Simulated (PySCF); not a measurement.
CH₄O, charge +1, doublet, at the geometry optimised at the base level (a state made from the parent by changing its charge; the spin is typed, not shown lowest). Base run: HF/3-21G, frequencies (PySCF).

Here is a job for PySCF.
```python
from pyscf import gto, scf
from pyscf.hessian import thermo

mol = gto.M(
    atom='''
C    -0.132132    0.757384    0.102277
O     0.085475   -0.778762   -0.176210
H    -1.204203    0.812984    0.202123
H     0.660113   -1.335207    0.422013
H     0.426002    1.008260    0.984842
H     0.227078    1.199761   -0.812964
''',
    basis='3-21g',
    charge=1,
    spin=1,
    verbose=3,
)

mf = scf.UHF(mol)
mf.kernel()
hess = mf.Hessian().kernel()
freq = thermo.harmonic_analysis(mf.mol, hess)
print('frequencies / cm-1', freq['freq_wavenumber'].round(1))
th = thermo.thermo(mf, freq['freq_au'], 298.15, 101325)
thermo.dump_thermo(mf.mol, th)
```

The base run was repeated with changes; each row names its change, and settings that it needs were set with it.

| change | lowest frequency (cm⁻¹, imaginary negative) | highest frequency (cm⁻¹) | ZPE (kcal/mol) | G - E (kcal/mol) | S (cal/mol/K) | symmetry number |
|---|---|---|---|---|---|---|
| base | 50 | 3497 | 31.76 | 16.18 | 62.5 | 1 |
| temperature (K) = 600 | 50 | 3497 | 31.76 | -4.27 | 72.5 | 1 |
| rotations projected out = off | -4 | 3497 | 31.76 | 9.84 | 87.7 | 1 |
| basis, same geometry = def2-TZVP | 473 | 3445 | 32.03 | 17.27 | 58.6 | 1 |
| isotope = D at atom 3 | 49 | 3497 | 29.65 | - | - | - |
| geometry = the start, not optimised at this level | 176 | 3709 | 31.44 | 16.61 | 59.1 | 1 |
| pressure (Pa) = 100 | 50 | 3497 | 31.76 | 12.08 | 76.2 | 1 |
| geometry = optimised, then displaced by 0.05 Å | 630 | 4533 | 32.62 | 17.97 | 57.8 | 1 |
| temperature (K) = 100 | 50 | 3497 | 31.76 | 27.59 | 51.0 | 1 |

Harmonic values, unscaled, for an ideal gas; the base geometry was optimised at the base level, and rows that don't name a geometry use it. With rotations not projected out, near-zero rotational modes stay in the frequency list: the -4 cm⁻¹ is one of them, and the real ones are counted as vibrations on top of the rigid rotor, so that row's S and G - E are artefacts. The def2-TZVP, start-geometry and displaced rows are not at stationary points of their level, so their frequencies and thermochemistry are not those of a minimum.

Open shells are given as the SCF converged; they aren't shown to be the lowest states, and a large step between rows can be another state.
